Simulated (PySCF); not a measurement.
Intended: C$_{3}$H$_{5}$BCl$_{2}$ (SMILES C=CCB(Cl)Cl), singlet, geometry from GFN2-xTB, CASSCF(6,7)/STO-3G (PySCF).

PySCF was given this input:
```python
from pyscf import gto, scf, mcscf
import numpy

mol = gto.M(
    atom='''
B    -0.031557   -0.172934    0.517318
C     0.004084   -0.919701   -0.888688
C    -0.329297   -0.056887   -2.070408
C     0.511454    0.215538   -3.049502
H    -0.715534   -1.746272   -0.852390
H     0.980791   -1.385816   -1.042663
H    -1.327958    0.357674   -2.074230
H     1.513095   -0.182269   -3.065242
H     0.235780    0.844967   -3.877510
Cl   -0.705329    1.393424    0.696206
Cl    0.608515   -0.949736    1.914208
''',
    basis='sto-3g',
    charge=0,
    spin=0,
    verbose=4,
)

mf = scf.RHF(mol)
mf.kernel()
mc = mcscf.CASSCF(mf, 7, 7)
mc.fix_spin_(ss=0.0)
mc.kernel()
occ = numpy.linalg.eigvalsh(mc.fcisolver.make_rdm1(mc.ci, mc.ncas, mc.nelecas))[::-1]
ss = mc.fcisolver.spin_square(mc.ci, mc.ncas, mc.nelecas)[0]
print('natural occupations', occ.round(4), ' <S^2>', round(ss, 4))
```

The log (banner, timings and long lists left out):

```
******** <class 'pyscf.scf.hf.RHF'> ********
method = RHF
initial guess = minao
damping factor = 0
level_shift factor = 0
DIIS = <class 'pyscf.scf.diis.CDIIS'>
diis_start_cycle = 1
diis_space = 8
diis_damp = 0
SCF conv_tol = 1e-09
SCF conv_tol_grad = None
SCF max_cycles = 50
direct_scf = True
direct_scf_tol = 1e-13
Set gradient conv threshold to 3.16228e-05
Initial guess from minao.
init E= -1049.2606037176
  HOMO = -0.22765056679865  LUMO = 0.12381385506159  gap/eV = 9.56383
cycle= 1 E= -1048.62240747831  delta_E= 0.638  |g|= 0.429  |ddm|= 4.12
  HOMO = -0.329100251516392  LUMO = 0.11358893780374  gap/eV = 12.04619
cycle= 2 E= -1048.70131079701  delta_E= -0.0789  |g|= 0.131  |ddm|= 0.956
  HOMO = -0.321595537300404  LUMO = 0.20624023528487  gap/eV = 14.36314
cycle= 3 E= -1048.70801365694  delta_E= -0.0067  |g|= 0.0318  |ddm|= 0.235
  HOMO = -0.321820555090909  LUMO = 0.198642595823598  gap/eV = 14.16252
cycle= 4 E= -1048.70853868708  delta_E= -0.000525  |g|= 0.00781  |ddm|= 0.0807
  HOMO = -0.321470110518129  LUMO = 0.198219976583183  gap/eV = 14.14149
cycle= 5 E= -1048.70856038423  delta_E= -2.17e-05  |g|= 0.00161  |ddm|= 0.0116
  HOMO = -0.321321698743434  LUMO = 0.198231155836675  gap/eV = 14.13775
cycle= 6 E= -1048.7085624998  delta_E= -2.12e-06  |g|= 0.000358  |ddm|= 0.00491
  HOMO = -0.32136301468258  LUMO = 0.198272473787744  gap/eV = 14.14000
cycle= 7 E= -1048.70856261542  delta_E= -1.16e-07  |g|= 7.02e-05  |ddm|= 0.00122
  HOMO = -0.321348889985867  LUMO = 0.198269130333918  gap/eV = 14.13953
cycle= 8 E= -1048.70856261968  delta_E= -4.26e-09  |g|= 1.37e-05  |ddm|= 0.000227
  HOMO = -0.321350054308315  LUMO = 0.198267651015837  gap/eV = 14.13952
cycle= 9 E= -1048.7085626198  delta_E= -1.23e-10  |g|= 3.17e-06  |ddm|= 3.79e-05
  HOMO = -0.321350604436911  LUMO = 0.198267755221387  gap/eV = 14.13954
Extra cycle  E= -1048.70856261981  delta_E= -5e-12  |g|= 1.09e-06  |ddm|= 5.39e-06
converged SCF energy = -1048.70856261981
Traceback (most recent call last):
  File "input.py", line 28, in <module>
  File "site-packages/pyscf/mcscf/mc1step.py", line 870, in kernel
  File "site-packages/pyscf/mcscf/casci.py", line 875, in check_sanity
  File "site-packages/pyscf/mcscf/casci.py", line 825, in ncore
AssertionError
```

**Question.** Find the mistake and give the fix.

**Answer.** The active electrons leave an odd number for the core. The run stops with an error: `AssertionError`. Mend: 6 active electrons.
```diff
 mf.kernel()
-mc = mcscf.CASSCF(mf, 7, 7)
+mc = mcscf.CASSCF(mf, 7, 6)
 mc.fix_spin_(ss=0.0)
```
The mended run converges to -1048.77400 Eh.
